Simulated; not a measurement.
Problem. Species: Ds12+. Configuration: [Hg] 5f13 6p5 (not the ground configuration). Method: scalar-relativistic Kohn-Sham, PBEsol, spin-polarised, spherical densities, finite nucleus; open shells are filled with parallel spins first (spin-orbit coupling, left out, can overturn this in heavy ions); Fermi nuclear charge, rms radius 6.05 fm (estimated from 0.836 A^(1/3) + 0.57 fm); computed with a radial shooting solver on a logarithmic mesh with Libxc functionals. Some entries of the table are withheld. Estimate them.

orbital,occ.,eigenvalue (hartree),<r^2> (bohr^2)
1s up,1,-6727.595,0.0001501
1s down,1,-6727.592,0.0001501
2s up,1,-1363.122,0.002186
2s down,1,-1363.119,0.002186
2p up,3,-1039.654,0.002233
2p down,3,-1039.651,0.002233
3s up,1,-368.7378,0.01419
3s down,1,-368.7262,0.01419
3p up,3,-282.1915,0.01680
3p down,3,-282.1788,0.01680
3d up,5,-227.4959,0.01431
3d down,5,-227.4851,0.01431
4s up,1,-109.3110,0.06347
4s down,1,-109.3013,0.06347
4p up,3,-81.27258,0.07953
4p down,3,-81.26374,0.07953
4d up,5,-60.45026,0.08575
4d down,5,-60.44050,0.08574
4f up,7,-40.82063,0.07792
4f down,7,-40.80792,0.07790
5s up,1,-33.10390,0.2460
5s down,1,-33.07245,0.2459
5p up,3,-23.78910,0.3273
5p down,3,-23.75283,0.3271
5d up,5,-16.24230,0.4196
5d down,5,-16.20228,0.4191
6s up,1,-11.35828,0.9761
6s down,1,-11.30221,0.9755
5f up,7,-9.26387,(1)
5f down,6,-9.21787,(2)
6p up,3,-8.64872,1.378
6p down,2,-8.59131,1.381

Solution. 
(1) 5f up <r^2> (bohr^2): 0.6005
(2) 5f down <r^2> (bohr^2): 0.5991

Timing: the run behind this needed 0.34 s of wall time on one thread (processor not recorded).
